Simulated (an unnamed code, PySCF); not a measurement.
Reaction: HBr (bromane, SMILES Br) → Br (doublet) + H (doublet) (the Br-H bond breaks)
Each species at its own B3LYP-D3(BJ)/def2-TZVP minimum (unnamed code).

Total energies in hartree (unnamed code). Radicals and triplets start from unrestricted determinants; spin-orbit coupling is neglected. Cores are frozen in correlated methods (noble-gas shells, and filled d and f shells in the p block). No relativity. Where a partner has so few electrons that a lower coupled-cluster level is exact, that level stands in. Spin-orbit terms, left out, reach several kcal/mol for Br and I, and more for heavier atoms.

```csv
species,HF/cc-pVTZ,CCSD(T)/cc-pVTZ,HF/cc-pVQZ,CCSD(T)/cc-pVQZ,CCSD(T)/cc-pV5Z,CCSDT(Q)/cc-pV5Z
"1: HBr (bromane, SMILES Br)",-2573.04826,-2573.24727,-2573.05155,-2573.26943,-2573.27605,-2573.27683
2: Br (doublet),-2572.44509,-2572.60263,-2572.44802,-2572.62195,-2572.62781,-2572.62855
3: H (doublet),-0.49981,-0.49981,-0.49995,-0.49995,-0.49999,-0.49999
```

Question: Work out the bond dissociation energy (enthalpy at 298 K, ideal-gas terms from PySCF's Hessians at B3LYP-D3(BJ)/def2-TZVP) in kcal/mol: take Hartree-Fock from cc-pVQZ, extrapolate the CCSD(T) correlation energy as X^-3 (X = 3, 4), and add CCSDT(Q) - CCSD(T) in cc-pV5Z. The further terms named in the bracket sum to -0.00454 hartree. 1 hartree = 627.51 kcal/mol.

Answer: 
Species 1: correlation (64·(-0.21788) - 27·(-0.19901))/37 = -0.23165; step -0.00078; E1 = -2573.05155 + (-0.23165) + (-0.00078) = -2573.28398
Species 2: correlation (64·(-0.17393) - 27·(-0.15754))/37 = -0.18589; step -0.00074; E2 = -2572.44802 + (-0.18589) + (-0.00074) = -2572.63465
Species 3: correlation (64·(0.00000) - 27·(0.00000))/37 = 0.00000; step +0.00000; E3 = -0.49995 + (0.00000) + (+0.00000) = -0.49995
-1·E1 +1·E2 +1·E3 -0.00454 = 0.14484 hartree = 90.9 kcal/mol. From measured enthalpies of formation at 298 K: 87.4 kcal/mol (Active Thermochemical Tables 1.112 (ions: stationary electron), as tabulated in the package chemicals). The calculations leave out spin-orbit terms. The composite differs from it by +3.5 kcal/mol; core, relativistic and spin-orbit terms are not in it. Most of the gap is the missing spin-orbit term of the free Br atom: it lowers the atom's ground level but hardly touches closed-shell HBr, so leaving it out makes the bond look too strong.
